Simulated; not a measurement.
The same adduct formation along the group B, Al, Ga, In.

Program: an electronic-structure code. Geometries: PBE0-D4/def2-TZVP. ΔE: electronic, gas phase. CBS: MP2 limit from def2 TZ/QZ plus the TZ coupled-cluster correction, frozen cores. This one scheme is used for every species. For Ga outer-core shells are correlated without core-valence functions, which leaves a few kJ/mol of doubt a bond. Scalar relativity is left out up to krypton. Each species was taken in one conformer, which may not be the lowest.

Question: Order these by ΔE at CCSD(T)/CBS, lowest first. (Estimate.)
A. `[CH3][Al]([Cl])[Cl]` + H₂S → `[CH3][Al-]([SH2+])([Cl])[Cl]`
B. `[CH3][Ga]([Cl])[Cl]` + H₂S → `[CH3][Ga-]([SH2+])([Cl])[Cl]`
C. `CB(Cl)Cl` + H₂S → `C[B-]([SH2+])(Cl)Cl`

Answer: A (-14.5 kcal/mol), B (-11.5 kcal/mol), C (-0.8 kcal/mol).

Largest T1 diagnostic: 0.011, for `CB(Cl)Cl`.

Wall times of runs on species here: PBE0-D4/def2-TZVP vibrational analysis (7 runs), 2.9 s to 2.9 min each. They ran on 2 to 8 threads of various Arm Neoverse and Intel Xeon processors (where recorded). Some shared hosts; development build.
